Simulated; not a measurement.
Reactions of H₇NSeSi₂, SMILES `[SiH3]N[SiH2][SeH]`.

Isolated molecules relaxed with PBE0-D4/def2-TZVP; ΔE leaves out vibrations. CCSD(T)/CBS is the MP2 limit (def2-TZVPP, def2-QZVPP) plus CCSD(T) − MP2 in def2-TZVPP, frozen cores. This one scheme is used for every species. Functionals use def2-TZVPP. B3LYP here is the variant with VWN-RPA as its local correlation; programs differ in this. def2 core potentials past Kr. For Ge, Se, Te outer-core shells are correlated without core-valence functions, which leaves a few kJ/mol of doubt a bond. Scalar relativity is left out up to krypton. One conformer a species, not always the lowest.

```csv
reaction,CCSD(T)/CBS(def2) (kJ/mol)
`[SiH3]N[SiH2][SeH]` + H₂O → `O[SiH2][SeH]` + `N[SiH3]`,-24
`[SiH3]N[SiH2][SeH]` + `[GeH3][CH2][TeH]` → `[SeH][SiH2][TeH]` + `[SiH3]N[CH2][GeH3]`,62
`[SiH3]N[SiH2][SeH]` + `ClBCl` → `ClB(Cl)[SeH]` + `[SiH3]N[SiH3]`,11
`[SiH3]N[SiH2][SeH]` + `OC=S` → `O[SiH2][SeH]` + `[SiH3]NC=S`,-75
`[SiH3]N[SiH2][SeH]` + `C[SiH3]` → `C[SiH2][SiH2][SeH]` + `N[SiH3]`,63
`[SiH3]N[SiH2][SeH]` + `C#CCC#N` → `N#C[SiH2]N[SiH3]` + `C#CC[SeH]`,?
`[SiH3]N[SiH2][SeH]` + `[NH2][AlH][Cl]` → `[SiH3][NH][AlH][Cl]` + `N[SiH2][SeH]`,4
`[SiH3]N[SiH2][SeH]` + `SC1CO1` → `[SeH]C1CO1` + `[SiH3]N[SiH2]S`,5
`[SiH3]N[SiH2][SeH]` + `NC([SiH3])[SiH2]O` → `O[SiH2][SiH2][SeH]` + `NC([SiH3])N[SiH3]`,?
`[SiH3]N[SiH2][SeH]` + `OP[SiH3]` → `OP[SiH2][SeH]` + `[SiH3]N[SiH3]`,?
```

(1) Fill in the missing values. (An estimate is asked.)

Largest T1 diagnostic: 0.018, for `OC=S`.

## Answers

(1) The calculation gave: `[SiH3]N[SiH2][SeH]` + `C#CCC#N` → `N#C[SiH2]N[SiH3]` + `C#CC[SeH]`: +48.3 kJ/mol; `[SiH3]N[SiH2][SeH]` + `NC([SiH3])[SiH2]O` → `O[SiH2][SiH2][SeH]` + `NC([SiH3])N[SiH3]`: +136.3 kJ/mol; `[SiH3]N[SiH2][SeH]` + `OP[SiH3]` → `OP[SiH2][SeH]` + `[SiH3]N[SiH3]`: +8.1 kJ/mol.

Wall times of runs on species here (3 to 15 atoms): PBE0-D4/def2-TZVPP single point (28 runs), 0.2 to 8 s each on 2 to 4 threads, plus one NVIDIA H100 GPU for one of the runs; PBE0-D4/def2-TZVP vibrational analysis (21 runs), 0.8 s to 3.2 min each on 2 to 4 threads. They ran on various AMD EPYC, Arm Neoverse and Intel Xeon processors (where recorded). Some hosts and some GPUs were shared, so the times are rough. The program was a development build.
